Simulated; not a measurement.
The numbers below are computed, except where a source is named.
Species: Sg II. Configuration: [Rn] 5f14 6d2 7s2 6f1 (not the ground configuration). Code: a radial shooting solver on a logarithmic mesh with Libxc functionals. Model: scalar-relativistic Kohn-Sham, TASK exchange with Perdew-Wang LDA correlation, spin-polarised, spherical densities, finite nucleus; open shells are filled with parallel spins first (spin-orbit coupling, left out, can overturn this in heavy ions); meta-GGA in the generalised Kohn-Sham scheme; Fermi nuclear charge, rms radius 5.97 fm (estimated from 0.836 A^(1/3) + 0.57 fm).

Local quantities along the radius. ELF = 1/(1 + alpha^2) is the electron localisation function; alpha = (tau - tau_W)/tau_unif compares the Pauli kinetic energy density with that of the uniform gas (summed over spins); -r V(r) is the screened charge that the Kohn-Sham potential of spin up presents (atomic units). tau is taken from the large components.

r (bohr),ELF,alpha,-r V(r)
0.0009565,1.000,0.01815,105.4
0.001141,1.000,0.02069,105.2
0.00136,0.999,0.02393,105.0
0.001622,0.999,0.02814,104.8
0.001934,0.999,0.03376,104.5
0.002306,0.998,0.04142,104.2
0.00275,0.997,0.05215,103.8
0.003279,0.995,0.06767,103.3
0.00391,0.992,0.09085,102.8
0.004662,0.984,0.1267,102.2
0.005559,0.967,0.1839,101.6
0.006629,0.928,0.2778,100.9
0.007905,0.843,0.4324,100.1
0.009426,0.686,0.6760,99.00
0.01124,0.496,1.008,97.69
0.0134,0.364,1.321,96.27
0.01598,0.338,1.398,94.74
0.01906,0.419,1.178,93.00
0.02273,0.570,0.8687,90.99
0.0271,0.701,0.6539,88.70
0.03231,0.752,0.5748,86.15
0.03853,0.709,0.6411,83.33
0.04595,0.557,0.8918,80.14
0.05479,0.385,1.265,76.58
0.06533,0.363,1.325,72.83
0.0779,0.514,0.9726,68.80
0.0929,0.670,0.7014,64.44
0.1108,0.682,0.6835,59.84
0.131,0.523,0.9550,55.20
0.1563,0.338,1.399,50.13
0.1863,0.417,1.182,45.17
0.2222,0.638,0.7525,40.18
0.2649,0.706,0.6457,35.29
0.3159,0.568,0.8724,30.64
0.3767,0.319,1.460,26.05
0.4492,0.359,1.337,22.07
0.5357,0.593,0.8288,18.32
0.6387,0.635,0.7586,14.85
0.7616,0.550,0.9053,11.83
0.9082,0.478,1.046,9.346
1.083,0.482,1.036,7.447
1.291,0.498,1.004,6.010
1.54,0.446,1.115,4.917
1.836,0.349,1.367,4.104
2.19,0.314,1.478,3.587
2.611,0.397,1.232,3.259
3.113,0.457,1.091,2.815
3.713,0.271,1.639,1.245
4.427,0.014,8.450,1.637
5.279,0.002,20.94,1.974
6.295,0.007,12.00,1.640
7.506,0.015,8.076,1.599
8.951,0.024,6.434,1.609
10.67,0.027,5.997,1.742
12.73,0.017,7.562,1.414
15.18,0.006,13.35,1.132
18.1,0.001,29.63,1.158
21.58,0.000,85.05,1.175
25.73,0.000,351.0,1.098

On this mesh the ELF has minima near r = 0.016, 0.065, 0.16, 0.38, 2.2 bohr, which separate the shells, and maxima near 0.032 (0.75), 0.11 (0.68), 0.26 (0.71), 0.64 (0.63), 1.3 (0.50), 3.1 (0.46).

Time and hardware: the run behind this took 0.42 s on one thread of Arm Neoverse V2. The host was shared with other jobs.
